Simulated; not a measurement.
Values are calculated unless marked as measured or tabulated.
Problem. Numerical settings for the nobelium ion No+, [Rn] 5f14 7s1. Level of theory: Dirac Kohn-Sham, LDA (Slater exchange, Perdew-Wang correlation), spin-unpolarised, spherical densities, finite nucleus; Fermi nuclear charge, rms radius 5.9 fm (estimated from 0.836 A^(1/3) + 0.57 fm) (a radial shooting solver on a logarithmic mesh with Libxc functionals). The defaults (mesh step 0.008 in ln r, mesh end at 40 bohr or more with all orbitals vanishing there, Anderson mixing 0.5 over 9 steps, residual threshold near 1e-9 with the energy settled to 1e-9 hartree or 1e-11 of itself, here a cap of 86 iterations) give E = -36741.756 hartree and 7s1/2 at -10.104 eV in 16 iterations. Run on one thread of a shared host, so times are rough (Arm Neoverse N1): 0.27 s of CPU time, 0.27 s wall, 16 iterations on 2398 mesh points. One setting is changed at a time: mesh step in ln r 0.02; mesh step in ln r 0.005; mesh step in ln r 0.08; mesh end (bohr) 12; mesh end (bohr) 20; residual threshold 0.1; residual threshold 1e-13; mixing 0.01; linear mixing, mixing 0.8; linear mixing, mixing 0.05; mixing history 2; iteration cap 5. Which runs fail to converge, and which converge to a wrong energy?

Solution. Not converged within the cap: mesh step in ln r 0.08; linear mixing, mixing 0.8; linear mixing, mixing 0.05; iteration cap 5. No run marked as converged misses the energy by more than 1 mhartree.
